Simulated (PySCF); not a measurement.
Positional isomers: azulene chloro. Isolated molecules, 0 K electronic values unless said otherwise. Strings in code marks are SMILES.

Quantity: electronic energy of isomers of C10H7Cl relative to `Clc1cc2cccccc-2c1`, in kJ/mol.

Case: `Clc1ccccc2cccc1-2`. Geometry of `Clc1ccccc2cccc1-2` (neutral, multiplicity 1, Å):

```xyz
18

Cl    -0.6650     3.2118     0.0072
C     -0.7259     1.4722     0.0232
C     -2.0194     0.9434     0.0884
C     -2.4132    -0.3931     0.1170
C     -1.6517    -1.5609     0.0898
C     -0.2637    -1.6771     0.0251
C      0.6973    -0.6740    -0.0279
C      2.0854    -0.8913    -0.0919
C      2.7282     0.3510    -0.1316
C      1.7764     1.3835    -0.0944
C      0.5010     0.8066    -0.0298
H     -2.8196     1.6855     0.1206
H     -3.4961    -0.5426     0.1693
H     -2.2129    -2.4984     0.1234
H      0.1329    -2.6980     0.0140
H      2.5609    -1.8716    -0.1070
H      3.8076     0.5006    -0.1838
H      1.9778     2.4524    -0.1120
```

**Question.** Give the electronic energy of isomers of C10H7Cl relative to `Clc1cc2cccccc-2c1` at the level B3LYP-D3(BJ)/def2-TZVP // PBE0-D3(BJ)/def2-SVP (PySCF).

**Answer.** 5.85 kJ/mol.
